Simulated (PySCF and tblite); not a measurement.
The numbers below are computed, except where a source is named.
System: C₃HBrF₂N₃ (charge -1), numbered as in [F:1][CH:2]([F:3])[c:4]1[n:5][n-:6][c:7]([Br:8])[n:9]1.

Motion: rotation about the C4–C2 bond (torsion N5–C4–C2–F1 from -60° to 120°, rising). GFN2-xTB gives an electronic barrier of 2.4 kcal/mol and a reaction energy of 0.1 kcal/mol.

The ion is treated without a counter-ion. Spin–orbit effects of heavy atoms on shieldings are missing.

**Question.** What does B3LYP/pcSseg-1 + D3(BJ) give on GFN2-xTB geometries?

**Answer.** A barrier of 2.7 kcal/mol, 0.3 above the tight-binding barrier (from unrounded values), a reaction energy of -1.1 kcal/mol and, with GFN2-xTB thermal terms, ΔG‡(298 K) = 3.2 kcal/mol and k = 5.7×10¹⁰ s⁻¹ (2 equivalent paths).

Programs: tblite and PySCF.

The calculation behind this (10 atoms in its input) needed 60 s on one thread of Arm Neoverse V2, with a peak memory of 0.87 GiB. The host was shared with other jobs, which can slow a run.
